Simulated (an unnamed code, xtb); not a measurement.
One start relaxed at several levels (xtb for GFN2-xTB, else the unnamed code in def2-TZVP; the unnamed code runs restricted): Cl2H4OSi2 (intended: SMILES Cl[SiH2]O[SiH2]Cl), positions of O3 and Cl5 exchanged.

```xyz
9

Cl     0.3719     2.5463    -2.0812
Si    -0.1875     1.1891    -0.5891
O      1.1968    -0.8311     2.2213
Si     0.1834    -1.3357     0.4568
Cl     0.6637    -0.2887    -0.8234
H      0.1437     1.7685     0.7227
H     -1.6384     0.9591    -0.6802
H     -1.2725    -1.2917     0.6777
H      0.5389    -2.7157     0.0953
```
Charge 0, spin multiplicity 1.

Bonds are judged by distance (1.2 times the sum of covalent radii, 1.32 for bridging hydrogen, 1.5 where pieces are held stiffly; atoms across a flat four-ring of two O, N, S or halogen bridges, and doubly bridged s-block atoms, are not joined).

```json
[
 {"level": "GFN2-xTB", "first stationary point": "minimum of the loosely bound pieces", "lowering from it (kcal/mol)": "0.0", "final structure": "complex of Cl2H2Si + H2OSi (closest contact O···H 2.9 Å), Cl[SiH2]Cl.O=[SiH2]", "point group": "Cs", "Cl–Si bonds (Å)": "2.014 to 2.035", "O–Si bonds (Å)": "1.509", "Si–H bonds (Å)": "1.449 to 1.455", "lowest mode (cm⁻¹)": "36", "rough cost (core-s, shared machine)": "-"},
 {"level": "PBE", "first stationary point": "very flat minimum (lowest mode 8i cm⁻¹; its symmetry is not resolved)", "lowering from it (kcal/mol)": "0.0", "final structure": "the intended bonds, Cl[SiH2]O[SiH2]Cl", "point group": "C1", "Cl–Si bonds (Å)": "2.060 to 2.061", "O–Si bonds (Å)": "1.645 to 1.646", "Si–H bonds (Å)": "1.485 to 1.489", "lowest mode (cm⁻¹)": "8i", "rough cost (core-s, shared machine)": "400"},
 {"level": "PBE0", "first stationary point": "very flat minimum (lowest mode 10i cm⁻¹; its symmetry is not resolved)", "lowering from it (kcal/mol)": "0.0", "final structure": "the intended bonds, Cl[SiH2]O[SiH2]Cl", "point group": "C1", "Cl–Si bonds (Å)": "2.045", "O–Si bonds (Å)": "1.626", "Si–H bonds (Å)": "1.475 to 1.479", "lowest mode (cm⁻¹)": "10i", "rough cost (core-s, shared machine)": "1000"}
]
```

GFN2-xTB: Another start of this set ends 36.0 kcal/mol lower at this level (the intended structure, SMILES Cl[SiH2]O[SiH2]Cl; C2).
GFN2-xTB: Distances between the pieces and their soft modes are only loosely converged.
PBE: Another start of this set ends 0.60 kcal/mol lower at this level (same bonds; that end against this one: another conformation, Cl–Si–O–Si torsions 49/51° against 66/82°; C2).
PBE0: Another start of this set ends 0.59 kcal/mol lower at this level (same bonds; that end against this one: another conformation, Cl–Si–O–Si torsions 49/50° against 65/74°; C2).
